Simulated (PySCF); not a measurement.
PySCF input file for 1-methyl-3-methylideneazetidine (C₅H₉N), SMILES C=C1CN(C)C1, HF/def2-TZVP. Geometry: B3LYP-D3(BJ)/def2-SVP.

```python
import numpy as np
from pyscf import gto, scf, dft, lo
from pyscf.data import radii
from pyscf.prop.polarizability import rks as pol

mol = gto.M(
    atom='''
    C     2.44270223    0.08503824    0.00000000
    C     1.11504545    0.04148779    0.00000000
    C     0.03149454   -0.03437192   -1.05937835
    N    -0.92199642   -0.41520260   -0.00000000
    C    -2.23635650    0.16912310    0.00000000
    C     0.03149454   -0.03437192    1.05937834
    H     3.01049075    0.10330606   -0.93469579
    H     3.01049075    0.10330606    0.93469579
    H    -0.18224607    0.95846844   -1.51395298
    H     0.15586697   -0.77010709   -1.87395007
    H    -2.22471497    1.28530701    0.00000001
    H    -2.79790751   -0.16182768   -0.88867305
    H    -2.79790751   -0.16182768    0.88867306
    H     0.15586698   -0.77010710    1.87395008
    H    -0.18224606    0.95846844    1.51395297
    ''',
    basis='def2-TZVP',
    charge=0,
    spin=0,
    symmetry=True,
    max_memory=1600,
    verbose=4,
)
mf = scf.RHF(mol).density_fit(auxbasis='def2-universal-jkfit')
mf.conv_tol = 1e-10
mf.max_cycle = 100
mf.kernel()
mf.analyze()

# [left out here: the lines that compute and print the populations, bond orders and multipoles]
```

Output:

```
[...]
MO #226 (A" #92), energy= 5.59755565053355 occ= 0
MO #227 (A' #135), energy= 5.66798807595863 occ= 0
MO #228 (A" #93), energy= 5.76857649770318 occ= 0
MO #229 (A' #136), energy= 5.80748841386691 occ= 0
MO #230 (A' #137), energy= 5.92814182801297 occ= 0
MO #231 (A" #94), energy= 5.99822348136469 occ= 0
MO #232 (A" #95), energy= 6.07385254919978 occ= 0
MO #233 (A' #138), energy= 6.12339186443272 occ= 0
MO #234 (A' #139), energy= 6.29985173748124 occ= 0
MO #235 (A' #140), energy= 23.41230340528 occ= 0
MO #236 (A' #141), energy= 23.5040888550808 occ= 0
MO #237 (A' #142), energy= 23.5279088987082 occ= 0
MO #238 (A" #96), energy= 23.6435181268489 occ= 0
MO #239 (A' #143), energy= 24.1920007845224 occ= 0
MO #240 (A' #144), energy= 34.0180772384662 occ= 0
 ** Mulliken pop on meta-lowdin orthogonal AOs  **
 ** Mulliken pop  **
pop of  0 C 1s            1.99999
pop of  0 C 2s            1.00719
pop of  0 C 3s            0.00358
pop of  0 C 4s            0.00088
pop of  0 C 5s            0.00012
pop of  0 C 2px           1.06862
pop of  0 C 2py           1.06358
pop of  0 C 2pz           1.10005
pop of  0 C 3px           0.00576
pop of  0 C 3py           0.00906
pop of  0 C 3pz           0.00345
pop of  0 C 4px           0.00100
pop of  0 C 4py           0.00045
pop of  0 C 4pz           0.00058
pop of  0 C 3dxy          0.00191
pop of  0 C 3dyz          0.00001
pop of  0 C 3dz^2         0.00334
pop of  0 C 3dxz          0.00159
pop of  0 C 3dx2-y2       0.00302
pop of  0 C 4dxy          0.00007
pop of  0 C 4dyz          0.00000
pop of  0 C 4dz^2         0.00004
pop of  0 C 4dxz          0.00060
pop of  0 C 4dx2-y2       0.00001
pop of  0 C 4f-3          0.00013
pop of  0 C 4f-2          0.00000
pop of  0 C 4f-1          0.00006
pop of  0 C 4f+0          0.00006
pop of  0 C 4f+1          0.00121
pop of  0 C 4f+2          0.00044
pop of  0 C 4f+3          0.00039
pop of  1 C 1s            1.99999
pop of  1 C 2s            0.96977
pop of  1 C 3s            0.00421
pop of  1 C 4s            0.00035
pop of  1 C 5s            0.00018
pop of  1 C 2px           1.03724
pop of  1 C 2py           0.93499
pop of  1 C 2pz           0.98955
pop of  1 C 3px           0.00354
pop of  1 C 3py           0.00620
pop of  1 C 3pz           0.00346
pop of  1 C 4px           0.00039
pop of  1 C 4py           0.00029
pop of  1 C 4pz           0.00012
pop of  1 C 3dxy          0.00200
pop of  1 C 3dyz          0.00007
pop of  1 C 3dz^2         0.00166
pop of  1 C 3dxz          0.00217
pop of  1 C 3dx2-y2       0.00328
pop of  1 C 4dxy          0.00015
pop of  1 C 4dyz          0.00010
pop of  1 C 4dz^2         0.00034
pop of  1 C 4dxz          0.00087
pop of  1 C 4dx2-y2       0.00022
pop of  1 C 4f-3          0.00033
pop of  1 C 4f-2          0.00002
pop of  1 C 4f-1          0.00009
pop of  1 C 4f+0          0.00007
pop of  1 C 4f+1          0.00087
pop of  1 C 4f+2          0.00037
pop of  1 C 4f+3          0.00112
pop of  2 C 1s            1.99999
pop of  2 C 2s            1.01437
pop of  2 C 3s            0.00288
pop of  2 C 4s            0.00135
pop of  2 C 5s            0.00009
pop of  2 C 2px           0.93620
pop of  2 C 2py           1.08123
pop of  2 C 2pz           0.99746
pop of  2 C 3px           0.00342
pop of  2 C 3py           0.00345
pop of  2 C 3pz           0.00377
pop of  2 C 4px           0.00040
pop of  2 C 4py           0.00070
pop of  2 C 4pz           0.00070
pop of  2 C 3dxy          0.00196
pop of  2 C 3dyz          0.00245
pop of  2 C 3dz^2         0.00164
pop of  2 C 3dxz          0.00363
pop of  2 C 3dx2-y2       0.00330
pop of  2 C 4dxy          0.00015
pop of  2 C 4dyz          0.00050
pop of  2 C 4dz^2         0.00016
pop of  2 C 4dxz          0.00029
pop of  2 C 4dx2-y2       0.00043
pop of  2 C 4f-3          0.00006
pop of  2 C 4f-2          0.00026
pop of  2 C 4f-1          0.00036
pop of  2 C 4f+0          0.00013
pop of  2 C 4f+1          0.00006
pop of  2 C 4f+2          0.00133
pop of  2 C 4f+3          0.00005
pop of  3 N 1s            1.99999
pop of  3 N 2s            1.31402
pop of  3 N 3s            0.00540
pop of  3 N 4s            0.00084
pop of  3 N 5s            0.00002
pop of  3 N 2px           1.09488
pop of  3 N 2py           1.72099
pop of  3 N 2pz           1.11537
pop of  3 N 3px           0.00233
pop of  3 N 3py           0.01643
pop of  3 N 3pz           0.00178
pop of  3 N 4px           0.00055
pop of  3 N 4py           0.00043
pop of  3 N 4pz           0.00053
pop of  3 N 3dxy          0.00304
pop of  3 N 3dyz          0.00190
pop of  3 N 3dz^2         0.00089
pop of  3 N 3dxz          0.00174
pop of  3 N 3dx2-y2       0.00133
pop of  3 N 4dxy          0.00022
pop of  3 N 4dyz          0.00008
pop of  3 N 4dz^2         0.00018
pop of  3 N 4dxz          0.00027
pop of  3 N 4dx2-y2       0.00012
pop of  3 N 4f-3          0.00055
pop of  3 N 4f-2          0.00002
pop of  3 N 4f-1          0.00004
pop of  3 N 4f+0          0.00001
pop of  3 N 4f+1          0.00043
pop of  3 N 4f+2          0.00012
pop of  3 N 4f+3          0.00023
pop of  4 C 1s            1.99999
pop of  4 C 2s            1.01842
pop of  4 C 3s            0.00276
pop of  4 C 4s            0.00145
pop of  4 C 5s            0.00008
pop of  4 C 2px           0.93610
pop of  4 C 2py           1.05445
pop of  4 C 2pz           1.11495
pop of  4 C 3px           0.00394
pop of  4 C 3py           0.00362
pop of  4 C 3pz           0.00201
pop of  4 C 4px           0.00061
pop of  4 C 4py           0.00038
pop of  4 C 4pz           0.00038
pop of  4 C 3dxy          0.00274
pop of  4 C 3dyz          0.00075
pop of  4 C 3dz^2         0.00240
pop of  4 C 3dxz          0.00203
pop of  4 C 3dx2-y2       0.00423
pop of  4 C 4dxy          0.00021
pop of  4 C 4dyz          0.00008
pop of  4 C 4dz^2         0.00022
pop of  4 C 4dxz          0.00030
pop of  4 C 4dx2-y2       0.00012
pop of  4 C 4f-3          0.00088
pop of  4 C 4f-2          0.00004
pop of  4 C 4f-1          0.00045
pop of  4 C 4f+0          0.00000
pop of  4 C 4f+1          0.00095
pop of  4 C 4f+2          0.00004
pop of  4 C 4f+3          0.00009
pop of  5 C 1s            1.99999
pop of  5 C 2s            1.01437
pop of  5 C 3s            0.00288
pop of  5 C 4s            0.00135
pop of  5 C 5s            0.00009
pop of  5 C 2px           0.93620
pop of  5 C 2py           1.08123
pop of  5 C 2pz           0.99746
pop of  5 C 3px           0.00342
pop of  5 C 3py           0.00345
pop of  5 C 3pz           0.00377
pop of  5 C 4px           0.00040
pop of  5 C 4py           0.00070
pop of  5 C 4pz           0.00070
pop of  5 C 3dxy          0.00196
pop of  5 C 3dyz          0.00245
pop of  5 C 3dz^2         0.00164
pop of  5 C 3dxz          0.00363
pop of  5 C 3dx2-y2       0.00330
pop of  5 C 4dxy          0.00015
pop of  5 C 4dyz          0.00050
pop of  5 C 4dz^2         0.00016
pop of  5 C 4dxz          0.00029
pop of  5 C 4dx2-y2       0.00043
pop of  5 C 4f-3          0.00006
pop of  5 C 4f-2          0.00026
pop of  5 C 4f-1          0.00036
pop of  5 C 4f+0          0.00013
pop of  5 C 4f+1          0.00006
pop of  5 C 4f+2          0.00133
pop of  5 C 4f+3          0.00005
pop of  6 H 1s            0.88278
pop of  6 H 2s            0.00558
pop of  6 H 3s            0.00198
pop of  6 H 2px           0.00045
pop of  6 H 2py           0.00016
pop of  6 H 2pz           0.00096
pop of  7 H 1s            0.88278
pop of  7 H 2s            0.00558
pop of  7 H 3s            0.00198
pop of  7 H 2px           0.00045
pop of  7 H 2py           0.00016
pop of  7 H 2pz           0.00096
pop of  8 H 1s            0.91620
pop of  8 H 2s            0.00447
pop of  8 H 3s            0.00198
pop of  8 H 2px           0.00022
pop of  8 H 2py           0.00112
pop of  8 H 2pz           0.00036
pop of  9 H 1s            0.89498
pop of  9 H 2s            0.00508
pop of  9 H 3s            0.00208
pop of  9 H 2px           0.00009
pop of  9 H 2py           0.00074
pop of  9 H 2pz           0.00070
pop of  10 H 1s           0.93727
pop of  10 H 2s           0.00423
pop of  10 H 3s           0.00183
pop of  10 H 2px          0.00014
pop of  10 H 2py          0.00152
pop of  10 H 2pz          0.00002
pop of  11 H 1s           0.89637
pop of  11 H 2s           0.00473
pop of  11 H 3s           0.00190
pop of  11 H 2px          0.00043
pop of  11 H 2py          0.00016
pop of  11 H 2pz          0.00089
pop of  12 H 1s           0.89637
pop of  12 H 2s           0.00473
pop of  12 H 3s           0.00190
pop of  12 H 2px          0.00043
pop of  12 H 2py          0.00016
pop of  12 H 2pz          0.00089
pop of  13 H 1s           0.89498
pop of  13 H 2s           0.00508
pop of  13 H 3s           0.00208
pop of  13 H 2px          0.00009
pop of  13 H 2py          0.00074
pop of  13 H 2pz          0.00070
pop of  14 H 1s           0.91620
pop of  14 H 2s           0.00447
pop of  14 H 3s           0.00198
pop of  14 H 2px          0.00022
pop of  14 H 2py          0.00112
pop of  14 H 2pz          0.00036
 [note: PySCF takes these on meta-Lowdin orbitals]
 ** Mulliken atomic charges  **
charge of    0C =     -0.27720
charge of    1C =      0.03598
charge of    2C =     -0.06279
charge of    3N =     -0.28472
charge of    4C =     -0.15467
charge of    5C =     -0.06279
charge of    6H =      0.10809
charge of    7H =      0.10809
charge of    8H =      0.07565
charge of    9H =      0.09633
charge of   10H =      0.05499
charge of   11H =      0.09553
charge of   12H =      0.09553
charge of   13H =      0.09633
charge of   14H =      0.07565
Dipole moment(X, Y, Z, Debye): -0.22852,  0.83988,  0.00000
Mulliken charges [-0.2803 -0.1082 -0.0443 -0.2078 -0.2407 -0.0443  0.1294  0.1294  0.0858
  0.0954  0.0805  0.1119  0.1119  0.0954  0.0858] spin [0. 0. 0. 0. 0. 0. 0. 0. 0. 0. 0. 0. 0. 0. 0.]
lowdin charges [-0.2028 -0.1799 -0.1896  0.0466 -0.315  -0.1896  0.1221  0.1221  0.1196
  0.1186  0.0922  0.1089  0.1089  0.1186  0.1196] spin [0. 0. 0. 0. 0. 0. 0. 0. 0. 0. 0. 0. 0. 0. 0.]
meta_lowdin charges [-0.2772  0.036  -0.0628 -0.2847 -0.1547 -0.0628  0.1081  0.1081  0.0756
  0.0963  0.055   0.0955  0.0955  0.0963  0.0756] spin [0. 0. 0. 0. 0. 0. 0. 0. 0. 0. 0. 0. 0. 0. 0.]
IAO charges [-0.3302  0.0319 -0.1036 -0.323  -0.2236 -0.1036  0.1367  0.1367  0.1009
  0.1248  0.0785  0.1243  0.1243  0.1248  0.1009] spin [0. 0. 0. 0. 0. 0. 0. 0. 0. 0. 0. 0. 0. 0. 0.]
bond order C1-C2: Mayer 1.904, Wiberg (Lowdin) 2.124
bond order C1-C3: Mayer -0.011, Wiberg (Lowdin) 0.177
bond order C2-C3: Mayer 0.986, Wiberg (Lowdin) 1.114
bond order C2-N4: Mayer -0.069, Wiberg (Lowdin) 0.243
bond order C3-N4: Mayer 0.993, Wiberg (Lowdin) 1.210
bond order C3-C5: Mayer 0.021, Wiberg (Lowdin) 0.149
bond order N4-C5: Mayer 0.946, Wiberg (Lowdin) 1.371
bond order C1-C6: Mayer -0.011, Wiberg (Lowdin) 0.177
bond order C2-C6: Mayer 0.986, Wiberg (Lowdin) 1.114
bond order C3-C6: Mayer 0.011, Wiberg (Lowdin) 0.298
bond order N4-C6: Mayer 0.993, Wiberg (Lowdin) 1.210
bond order C5-C6: Mayer 0.021, Wiberg (Lowdin) 0.149
bond order C1-H7: Mayer 0.974, Wiberg (Lowdin) 0.892
bond order C2-H7: Mayer -0.011, Wiberg (Lowdin) 0.120
bond order C1-H8: Mayer 0.974, Wiberg (Lowdin) 0.892
bond order C2-H8: Mayer -0.011, Wiberg (Lowdin) 0.120
bond order C3-H9: Mayer 0.973, Wiberg (Lowdin) 0.867
bond order C3-H10: Mayer 0.963, Wiberg (Lowdin) 0.891
bond order C5-H11: Mayer 0.981, Wiberg (Lowdin) 0.925
bond order C5-H12: Mayer 0.988, Wiberg (Lowdin) 0.925
bond order C5-H13: Mayer 0.988, Wiberg (Lowdin) 0.925
bond order C6-H14: Mayer 0.963, Wiberg (Lowdin) 0.891
bond order C6-H15: Mayer 0.973, Wiberg (Lowdin) 0.867
dipole / D [-0.2285  0.8399  0.    ] traceless quadrupole (Buckingham) / D A [[ 1.4424 -1.4556 -0.    ]
 [-1.4556 -5.034  -0.    ]
 [-0.     -0.      3.5916]]
ESP charges [-0.6478  0.0437  0.0835 -0.3092 -0.4927  0.0835  0.2344  0.2344  0.068
  0.0642  0.1472  0.1793  0.1793  0.0642  0.068 ]
Isotropic polarizability 65.9705400605
Polarizability anisotropy 31.9158210544
```

Self-consistency was reached.

Cost: very roughly 40 core-seconds.
